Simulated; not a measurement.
Reactions of `CC(Cl)CCl`.

Calculated with an electronic-structure code (gas phase, PBE0-D4/def2-TZVP geometries, no zero-point term in ΔE). CBS: MP2 limit from def2 TZ/QZ plus the TZ coupled-cluster correction, frozen cores. This one scheme is used for every species, atoms too. Functionals use def2-TZVPP. B3LYP here is the variant with VWN-RPA as its local correlation; programs differ in this. Open shells (•) are unrestricted, without spin–orbit coupling. Spin–orbit coupling would lower the free atoms: a little for C, Cl. Bonds to Br, Zn are less sure, by a few kJ/mol each and by 10 to 20 or more in all where they break to atoms, as the def2 sets lack core-valence functions. Scalar relativity is left out up to krypton. One conformer a species, not always the lowest.

| reaction | PBE-D4 (kJ/mol) | r2SCAN-D4 (kJ/mol) | PBE0-D4 (kJ/mol) | B3LYP-D4 (kJ/mol) | CCSD(T)/CBS(def2) (kJ/mol) |
| --- | --- | --- | --- | --- | --- |
| `CC(Cl)CCl` → `CCC(Cl)Cl` | 11 | 13 | 13 | 13 | 14 |
| `CC(Cl)CCl` + H₂ → `CCCl` + `CCl` | -42 | -43 | -46 | -48 | -42 |
| `CC(Cl)CCl` + HBr → `CC(Cl)Br` + `CCl` | 29 | 33 | 34 | 31 | 35 |
| `CC(Cl)CCl` + `S[CH2][ZnH]` → `CS[CH2][ZnH]` + `ClCCCl` | 11 | 14 | 13 | 13 | 16 |
| `CC(Cl)CCl` → `CC(Cl)Cl` + `[CH2]` (triplet) | 452 | 426 | 447 | 441 | 452 |
| `CC(Cl)CCl` → 3 C• + 2 Cl• + 6 H• | 4142 | 4064 | 4087 | 4034 | 4049 |

Largest T1 diagnostic: 0.014, for `S[CH2][ZnH]`.

Wall-clock times of runs on species here (2 to 11 atoms): PBE-D4/def2-TZVPP single point (12 runs), 0.1 to 3.1 s each; PBE0-D4/def2-TZVP vibrational analysis (11 runs), 0.15 s to 2.7 min each. They ran on 2 to 4 threads of various AMD EPYC, Arm Neoverse and Intel Xeon processors (where recorded). Some hosts were shared, and the program was a development build.
